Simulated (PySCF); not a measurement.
Radial density of Fr⁷⁵⁺ (francium, charge +75)

TPSS, [Ne] 3s2, closed-shell 1S. Computed with PySCF 2.14 in an even-tempered Gaussian basis (16 s from 26 bohr⁻², ratio 2.5; 12 p from 34 bohr⁻², ratio 2.5; 4 d from 120 bohr⁻², ratio 2.7; 4 f from 180 bohr⁻², ratio 2.7), with scalar relativity by spin-free X2C-1e.

```
r (bohr)  4πr²ρ (e/bohr)
  0.0167           99.91
  0.0281           109.6
  0.0472           140.7
  0.0794           65.11
   0.134           22.43
   0.225           4.462
   0.378         0.04973
```

Densities and radii are taken from the X2C orbitals without a picture-change correction, which distorts them close to the nucleus.

Spin-orbit coupling, which splits the p, d and f shells strongly at this Z, is absent.
